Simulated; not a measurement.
Program: an electronic-structure code. Geometries: PBE0-D4/def2-TZVP. ΔE: electronic, gas phase. CCSD(T)/CBS adds triple-zeta CCSD(T) − MP2 to the extrapolated MP2 energy (def2 sets, frozen cores). This one scheme is used for every species. DFT in def2-TZVPP. B3LYP here is the variant with VWN-RPA as its local correlation; programs differ in this. For Br outer-core shells are correlated without core-valence functions, which leaves a few kJ/mol of doubt a bond. Scalar relativity is left out up to krypton. One conformer a species, not always the lowest.

`[SiH3]CCBr` + `BO` → `BOC[SiH3]` + `CBr`  (substitution at a C–C bond)

```tsv
level	ΔE (kJ/mol)	difference from CCSD(T)/CBS
PBE-D4	62.7	-6.1
BLYP-D4	55.4	-13.4
r2SCANh-D4	65.8	-3.0
ωB97M-V	63.9	-4.9
PBE-QIDH	70.1	1.3
PBE	60.8	-8.0
revPBE	59.2	-9.6
B3LYP	55.2	-13.6
BHLYP	57.8	-11.0
LC-ωPBE	63.0	-5.8
RPA@PBE/def2-TZVPP	61.0	-7.8
HF/def2-SVP	55.1	-13.7
CCSD(T)/def2-SVP	64.5	-4.3
CCSD(T)/def2-TZVPP	66.6	-2.2
SCS-MP2/def2-QZVPP	69.0	0.2
CCSD/CBS(def2)	67.8	-1.0
CCSD(T)/CBS	68.8	0
```

What do rigid-rotor, harmonic-oscillator terms from PBE0-D4/def2-TZVP frequencies (298.15 K, 1 bar) make of the CCSD(T)/CBS value? (Best estimate.)

The calculation gave: ΔZPE = -1.8 kJ/mol, ΔH = +66.7 kJ/mol, ΔS = -4 J/(mol·K), ΔG = +67.8 kJ/mol.

Largest T1 diagnostic among the species: 0.014.

From BLYP to BHLYP (50 % exact exchange), in def2-TZVPP and without D4, ΔE moves by +6.3 kJ/mol. At CCSD(T), def2-SVP lies −4.3 kJ/mol from the extrapolated value and def2-TZVPP −2.2 kJ/mol.

CCSD(T)/CBS has its own doubt, a few kJ/mol and more with outer-core shells, so smaller differences from it don't rank the levels.

Wall-clock times of runs on species here (5 to 11 atoms): BLYP-D4/def2-TZVPP single point (4 runs), 0.65 to 2.8 s each; LC-wPBE/def2-TZVPP single point (2 runs), 2.4 to 3.5 s each; PBE0-D4/def2-TZVP relaxation (4 runs), 3.9 to 38 s each; PBE0-D4/def2-TZVP vibrational analysis (4 runs), 13 s to 2.8 min each. They ran on 2 to 4 threads of Arm Neoverse V1 or Arm Neoverse V2 (where recorded). Some hosts were shared, so the times are rough. The program was a development build.
